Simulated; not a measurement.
The first iterations of a band of C$_{2}$H$_{3}$NSi (7 atoms, charge 0, multiplicity 1).

These are results of UKS revPBE-D4/def2-SVP, not measurements.

```yaml
movable_images: 5
climbing_image: yes
spring: 5.0 eV/Å²
optimiser: quadratic models (default)
start_path: through a guess of the saddle point
force_threshold: 0.05 eV/Å
iteration_limit: 60
end_points: relaxed
```

First end point:

```xyz
7
Properties=species:S:1:pos:R:3
Si -0.527 1.272 -0.603
C 0.058 -0.289 -0.023
C 0.914 -1.181 0.642
N 0.415 -1.682 -0.438
H -1.664 1.146 -1.574
H -0.790 2.211 0.539
H 1.594 -1.476 1.457
```

Last end point:

```xyz
7
Properties=species:S:1:pos:R:3
Si -0.588 1.060 -0.194
C 0.397 -0.236 0.448
C 0.699 -2.548 -0.621
N 0.558 -1.469 -0.122
H -1.361 0.926 -1.462
H -0.653 2.346 0.557
H 0.948 -0.079 1.393
```

| iteration | highest image above the first end (eV) | largest band force component (eV/Å) |
| --- | --- | --- |
| 1 | 61.375 | 300.059 |
| 2 | 19.103 | 107.561 |
| 3 | 8.951 | 64.015 |
| 4 | 2.850 | 25.811 |
| 5 | 1.909 | 13.136 |

**Question.** Does the band converge within its limit, and where does its top end?

**Answer.** It converged. It ended after 17 iterations with the highest image 1.826 eV above the first end. Neighbouring images differ by up to 1.5 eV, so the band resolves the path poorly. A vibrational analysis at the climbing image gives one clearly imaginary mode, 459i cm⁻¹: a first-order saddle point. The orbitals stay closed-shell, which can raise the energy where a bond breaks towards radicals; this wasn't checked here.

Run time: 2.4 min on 2 threads of Intel(R) Xeon(R) Platinum 8259CL CPU @ 2.50GHz (Skylake/Cascade Lake) (shared host), peak memory 0.19 GiB.
